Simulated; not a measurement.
# CH9NSi2: structure from calculated spectroscopic constants

These gas-phase data were calculated for one isomer of CH9NSi2 at PBE0-D3(BJ)/def2-SVP (harmonic, unscaled wavenumbers; equilibrium rotational constants with average atomic masses):

```
rotational constants            : 10.72, 1.886, 1.785 GHz
all wavenumbers above 1500 cm⁻¹ : 3610, 3165, 3159, 3054, 2250, 2233, 2217, 2207, 2200
```

Candidates:

(1) `C[SiH2]N[SiH3]`, a singlet
(2) `C[Si@H](N)[SiH3]`, a singlet

Problem. Which candidate do the data belong to?

Solution. Candidate (1). 1 mode lies between 3250 and 3800 cm⁻¹, one for each N–H bond, while (2) has 2.

The same quantities for all candidates:

```tsv
	rotational constants (GHz)	wavenumbers above 1500 cm⁻¹	E above the lowest, PBE0-D3(BJ)/def2-SVP (kcal/mol)
(1)	10.72, 1.886, 1.785	3610, 3165, 3159, 3054, 2250, 2233, 2217, 2207, 2200	0.0
(2)	5.409, 2.724, 2.053	3690, 3593, 3172, 3157, 3056, 2219, 2215, 2206, 2146, 1550	10.4
```

Each candidate is one conformer. Programs: an electronic-structure code.

Timing: 4 timed runs behind this (inputs of 13 atoms) took 22 s to 2.4 min of wall time each, on 2 threads of Arm Neoverse V1. Launch command: `dft run input.yaml --threads 2 --pin off --max-ram 4350MiB --events-out events.jsonl --progress --plain --runs-dir runs`. The hosts were shared with other jobs. The program was a development build.
